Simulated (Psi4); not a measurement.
H$_{11}$Si$_{6}$, charge +1, singlet, geometry from GFN2-xTB (a state made from the parent by changing its charge). Base run: MP2/def2-SV(P) run with Psi4.

Psi4 was given this input:
```
memory 2 GB

molecule {
1 1
  Si   -2.04901802    0.20072302    0.80734284
  Si   -0.95959019    2.03505741   -0.20882955
  Si    1.35409127    1.81175111    0.22204563
  Si    2.18719189   -0.30706964   -0.38802803
  Si    0.48168082   -1.77185098   -1.07650736
  Si   -1.10397045   -1.97047757    0.66781326
  H    -3.30465148    0.44636898    1.53445020
  H    -1.66889464    3.27551364    0.12877108
  H    -1.29129004    1.77671989   -1.62266083
  H     1.45942210    1.99539416    1.67885026
  H     2.05151611    2.94815892   -0.38010287
  H     3.24661073   -0.18574498   -1.39049341
  H     2.80793947   -0.90364965    0.80277078
  H     0.88546617   -3.09670735   -1.54444182
  H    -0.28542767   -1.16915230   -2.18511118
  H    -0.45712461   -2.10108139    1.98596342
  H    -2.18896105   -2.95968697    0.65828942
}

set basis def2-sv(p)
set freeze_core true

energy('mp2')
print_variables()
```

Variants of this job, named by their change:

```json
[
 {"change": "base", "basis functions": "130", "E (Eh)": "-1739.62274", "MP2 correlation (Eh)": "-0.47602", "core-seconds (rough)": "7"},
 {"change": "basis = STO-3G", "basis functions": "65", "E (Eh)": "-1720.16443", "MP2 correlation (Eh)": "-0.21819", "core-seconds (rough)": "4"},
 {"change": "basis = 3-21G", "basis functions": "100", "E (Eh)": "-1730.80676", "MP2 correlation (Eh)": "-0.31862", "core-seconds (rough)": "6"},
 {"change": "basis = 6-31G", "basis functions": "100", "E (Eh)": "-1739.70459", "MP2 correlation (Eh)": "-0.30516", "core-seconds (rough)": "6"},
 {"change": "basis = 6-31+G*", "basis functions": "160", "E (Eh)": "-1740.09054", "MP2 correlation (Eh)": "-0.46215", "core-seconds (rough)": "9"},
 {"change": "basis = pcseg-1", "basis functions": "163", "E (Eh)": "-1740.10544", "MP2 correlation (Eh)": "-0.51649", "core-seconds (rough)": "8"},
 {"change": "basis = cc-pVDZ", "basis functions": "163", "E (Eh)": "-1740.28648", "MP2 correlation (Eh)": "-0.56570", "core-seconds (rough)": "10"},
 {"change": "basis = 6-31G**", "basis functions": "169", "E (Eh)": "-1740.16792", "MP2 correlation (Eh)": "-0.52681", "core-seconds (rough)": "9"},
 {"change": "basis = cc-pV(D+d)Z", "basis functions": "193", "E (Eh)": "-1740.31475", "MP2 correlation (Eh)": "-0.56487", "core-seconds (rough)": "10"},
 {"change": "basis = 6-311G**", "basis functions": "222", "E (Eh)": "-1740.32312", "MP2 correlation (Eh)": "-0.56442", "core-seconds (rough)": "20"},
 {"change": "basis = def2-SVPD", "basis functions": "232", "E (Eh)": "-1739.77857", "MP2 correlation (Eh)": "-0.58572", "core-seconds (rough)": "10"},
 {"change": "basis = aug-cc-pVDZ", "basis functions": "261", "E (Eh)": "-1740.32038", "MP2 correlation (Eh)": "-0.58979", "core-seconds (rough)": "20"},
 {"change": "basis = aug-pcseg-1", "basis functions": "261", "E (Eh)": "-1740.14861", "MP2 correlation (Eh)": "-0.55069", "core-seconds (rough)": "20"}
]
```

Totals compare only among sets that treat the same electrons; sets with core potentials leave the core out.
